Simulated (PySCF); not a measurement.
Species: cyclopropylboronic acid, C3H7BO2.
SMILES with atom numbers: `[OH:1][B:2]([OH:3])[CH:4]1[CH2:5][CH2:6]1` (hydrogens: H7 on O1; H8 on O3; H9 on C4; H10, H11 on C5; H12, H13 on C6)

Method used: core-valence-separated Tamm–Dancoff BHandHLYP/aug-pcX-1 (pcseg-1 on H) in PySCF, non-relativistic, gas phase, PBE0-D3(BJ)/def2-SVP geometry. No shift to experiment was applied.

(1) List the oxygen K-edge absorption lines.

(2) What does the B 1s absorption edge look like?

(3) List the carbon K-edge absorption lines.

## Answers

(1) 
```json
{"E (eV)": "532.19", "f": "0.0192", "core hole on": "O1", "main final orbital": "LUMO (57 %)"}
{"E (eV)": "532.26", "f": "0.0193", "core hole on": "O3", "main final orbital": "LUMO+1 (38 %)"}
{"E (eV)": "533.14", "f": "0.0447", "core hole on": "O1/O3", "main final orbital": "LUMO+9 (2 roots, f summed)"}
{"E (eV)": "533.99", "f": "0.0075", "core hole on": "O1", "main final orbital": "LUMO+1 (58 %)"}
{"E (eV)": "534.17", "f": "0.0030", "core hole on": "O3", "main final orbital": "LUMO (60 %)"}
{"E (eV)": "534.50", "f": "0.0078", "core hole on": "O3", "main final orbital": "LUMO+2 (45 %)"}
{"E (eV)": "534.86", "f": "0.0000", "core hole on": "O3", "main final orbital": "LUMO+3 (53 %)"}
{"E (eV)": "535.04", "f": "0.0007", "core hole on": "O1", "main final orbital": "LUMO+2 (57 %)"}
{"E (eV)": "535.07", "f": "0.0001", "core hole on": "O1", "main final orbital": "LUMO+3 (45 %)"}
{"E (eV)": "535.12", "f": "0.0019", "core hole on": "O3", "main final orbital": "LUMO+2 (40 %)"}
```

The first line with a tenth or more of the strongest one's intensity is at 532.19 eV (f = 0.019), with the hole on O1 (boron-bound oxygen). The strongest listed is at 533.14 eV (f = 0.045, sum of 2; O1/O3).

(2) 
```tsv
E (eV)	f	core hole on	main final orbital
189.17	0.0929	B2	LUMO+9 (51 %)
191.24	0.0009	B2	LUMO (89 %)
192.01	0.0019	B2	LUMO+1 (88 %)
192.51	0.0038	B2	LUMO+3 (86 %)
192.59	0.0025	B2	LUMO+2 (77 %)
193.07	0.0019	B2	LUMO+6 (37 %)
193.39	0.0008	B2	LUMO+4 (51 %)
```

The first line with a tenth or more of the strongest one's intensity is at 189.17 eV (f = 0.093), with the hole on B2 (three-coordinate boron). It is also the strongest listed.

(3) 
```json
{"E (eV)": "285.03", "f": "0.0139", "core hole on": "C4", "main final orbital": "LUMO (57 %)"}
{"E (eV)": "285.45", "f": "0.0070", "core hole on": "C4", "main final orbital": "LUMO+9 (42 %)"}
{"E (eV)": "285.71", "f": "0.0200", "core hole on": "C5 + C6", "main final orbital": "LUMO+2 (2 roots, f summed)"}
{"E (eV)": "286.02", "f": "0.0664", "core hole on": "C5/C6", "main final orbital": "LUMO+9 (2 roots, f summed)"}
{"E (eV)": "286.03", "f": "0.0060", "core hole on": "C4", "main final orbital": "LUMO+2 (36 %)"}
{"E (eV)": "286.26", "f": "0.0081", "core hole on": "C5", "main final orbital": "spread"}
{"E (eV)": "286.28", "f": "0.0422", "core hole on": "C4 + C6", "main final orbital": "LUMO+1 (2 roots, f summed)"}
{"E (eV)": "286.49", "f": "0.0156", "core hole on": "C4", "main final orbital": "LUMO+3 (58 %)"}
{"E (eV)": "286.55", "f": "0.0035", "core hole on": "C5/C6", "main final orbital": "LUMO (2 roots, f summed)"}
{"E (eV)": "286.71", "f": "0.0062", "core hole on": "C6", "main final orbital": "LUMO+3 (51 %)"}
{"E (eV)": "286.75", "f": "0.0057", "core hole on": "C5", "main final orbital": "LUMO+3 (53 %)"}
```

The first line with a tenth or more of the strongest one's intensity is at 285.03 eV (f = 0.014), with the hole on C4 (sp3 carbon bound to boron). The strongest listed is at 286.02 eV (f = 0.066, sum of 2; C5/C6).

Roots within 0.03 eV whose holes lie on the same, on equivalent or on shared atoms are summed into one line, and the highest roots are left out, as the search may have cut off their partners. Final orbitals are the ground state's empty Kohn–Sham orbitals.

Problem. What is the summed oscillator strength of the listed O K lines, and their intensity-weighted mean energy?

Solution. Σf = 0.104 over 10 lines from 532.19 to 535.12 eV; the weighted mean is 533.04 eV. The strongest line holds 43 % of the sum.

Only the lowest roots of each edge were sought.

Shape of the structure used: `[OH:1][B:2]([OH:3])[CH:4]1[CH2:5][CH2:6]1`: O1–B2–C4–C5 143°, H–O1–B2–O3 180°, H–O3–B2–O1 0°.

One conformer stands for the species.

Cost: the PySCF run behind this (13 atoms in its input) took 38 s (wall time) on one thread of Arm Neoverse N1, with a peak memory of 0.82 GiB. The host was shared, so the time is rough.
